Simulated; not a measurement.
Reaction (ligand exchange at the Si–O bond): `C#CO[SiH2]Br` + `[NH2][AlH2]` → `[AlH2][NH][SiH2]Br` + `C#CO`

Isolated molecules relaxed with PBE0-D4/def2-TZVP; ΔE leaves out vibrations. CCSD(T)/CBS is the MP2 limit (def2-TZVPP, def2-QZVPP) plus CCSD(T) − MP2 in def2-TZVPP, frozen cores. This one scheme is used for every species. DFT in def2-TZVPP. For Br outer-core shells are correlated without core-valence functions, which leaves a few kJ/mol of doubt a bond. Scalar relativity is left out up to krypton. Each species was taken in one conformer, which may not be the lowest.

```
             species  BLYP energy (Eh)
      `C#CO[SiH2]Br`       -3016.93811
       `[NH2][AlH2]`        -299.62246
`[AlH2][NH][SiH2]Br`       -3163.97643
              `C#CO`        -152.57329
```

(1) Work out ΔE.

Largest T1 diagnostic among the species: 0.013.

## Answers

(1) ΔE = (-3163.97643) + (-152.57329) − (-3016.93811) − (-299.62246) = 0.01085 Eh = +6.8 kcal/mol. CCSD(T)/CBS gives +5.5 kcal/mol.

In def2-TZVPP, CCSD(T) changes the Hartree–Fock value by −1.1 kcal/mol (the triples alone add −0.2 kcal/mol) and MP2 changes it by −0.8 kcal/mol. At CCSD(T), def2-SVP lies −2.3 kcal/mol from the extrapolated value and def2-TZVPP −0.1 kcal/mol. Leaving LDA and LC-ωPBE aside and taking each functional with its dispersion term where it has one, the values, not all of them listed here, spread over 2.2 kcal/mol, from HSE06-D4 to B2PLYP.

Wall times of runs on species here (5 to 9 atoms): PBE0-D4/def2-TZVPP single point (4 runs), 0.45 to 3.3 s each; CCSD(T)/def2-SVP single point (4 runs), 0.3 to 6.5 s each; CCSD(T)/def2-TZVPP single point (4 runs), 2.7 s to 2.3 min each; PBE0-D4/def2-TZVP vibrational analysis (4 runs), 10 s to 2.5 min each. They ran on 2 to 4 threads of Arm Neoverse V1 or Arm Neoverse V2 (where recorded). Some hosts were shared, and the program was a development build.
